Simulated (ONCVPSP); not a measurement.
# Cutoff test, La, ONCV

ONCVPSP 4.0.1 input, shortened (lines: element, Z, core and valence counts, functional; n l f; lmax; l rc ep ncon nbas qcut; lloc lpopt rc5 dvloc0; l nproj debl; icmod fcfact rcfact), LDA (Perdew-Wang 92), fully relativistic:

```
  La 57.00    9    5  -001012      upf
    1    0    2.00
    2    0    2.00
    2    1    6.00
    3    0    2.00
    3    1    6.00
    3    2   10.00
    4    0    2.00
    4    1    6.00
    4    2   10.00
    5    0    2.00
    5    1    6.00
    5    2    1.00
    6    0    1.50
    6    1    0.50
    3
    0    2.90    0.00    5   10    4.60
    1    2.60    0.00    4    7    5.00
    2    3.85    0.00    4    9    3.90
    3    3.15    0.15    3    6    3.10
    4    5    2.25    0.00
    0    2    3.20
    1    2    3.50
    2    2    3.70
    3    2    2.70
    0    0.00    0.00
```

Open shells are filled in proportion to 2j + 1.

In the f channel the program set the typed energies aside and used -0.185, 2.515 Ha (j = l + 1/2; the other j can differ).

**Question.** For each optimised wave give the share of its norm inside rc, the residual kinetic energy above qcut (Ha) and the cutoffs (Ha) for errors of 10, 1, 0.1 and 0.01 mHa per electron.

**Answer.**

| wave | norm inside rc | residual KE | 10 mHa | 1 mHa | 0.1 mHa | 0.01 mHa |
| --- | --- | --- | --- | --- | --- | --- |
| 5s | 0.985 | 2.0e-06 | 4.2 | 6.8 | 8.4 | 9.6 |
| 6s | 0.144 | 3.0e-06 | 2.0 | 6.4 | 8.4 | 9.8 |
| 5p j=3/2 | 0.887 | 1.5e-06 | 3.5 | 5.4 | 9.3 | 11.2 |
| 6p j=3/2 | 0.036 | 1.1e-06 | 2.4 | 3.8 | 8.1 | 10.7 |
| 5p j=1/2 | 0.913 | 1.0e-06 | 3.9 | 5.2 | 8.2 | 10.7 |
| 6p j=1/2 | 0.039 | 1.3e-06 | 2.8 | 4.2 | 6.0 | 10.6 |
| 5d j=5/2 | 0.789 | 3.9e-07 | 3.6 | 4.8 | 5.8 | 6.7 |
| d projector 2 j=5/2 | 0.198 | 2.5e-04 | 6.1 | 7.3 | 16.8 | 26.9 |
| 5d j=3/2 | 0.804 | 4.6e-07 | 3.7 | 4.9 | 5.9 | 6.8 |
| d projector 2 j=3/2 | 0.199 | 2.8e-04 | 6.2 | 7.3 | 18.2 | 27.1 |
| f projector 1 j=7/2 | 0.982 | 2.0e-01 | 16.5 | 31.1 | 70.0 | not reached |
| f projector 2 j=7/2 | 0.204 | 2.9e-01 | 22.5 | 40.1 | 88.4 | not reached |
| f projector 1 j=5/2 | 0.983 | 2.0e-01 | 16.5 | 31.2 | 70.1 | not reached |
| f projector 2 j=5/2 | 0.205 | 2.9e-01 | 22.5 | 40.0 | 87.5 | not reached |

The occupied waves need 6.8 Ha and 9.3 Ha for 1 and 0.1 mHa. The cutoffs count occupied waves only; projector 2 of the f channel, the hardest unoccupied one, needs 40 Ha at the loose tolerance. Note: ghosts flagged at negative energy: d5/2 at -39.4 eV (a further GHOST(-) flag falls on a real empty level of the atom); GHOST(+) flagged for d5/2 at 58.1 eV, d3/2 at 104.4 eV, f5/2 at 344.0 eV, f7/2 at 344.0 eV. A true bound ghost makes a file unfit for plane-wave use.

Cost: the ONCVPSP run behind this needed 8.7 s on one thread (processor not recorded).
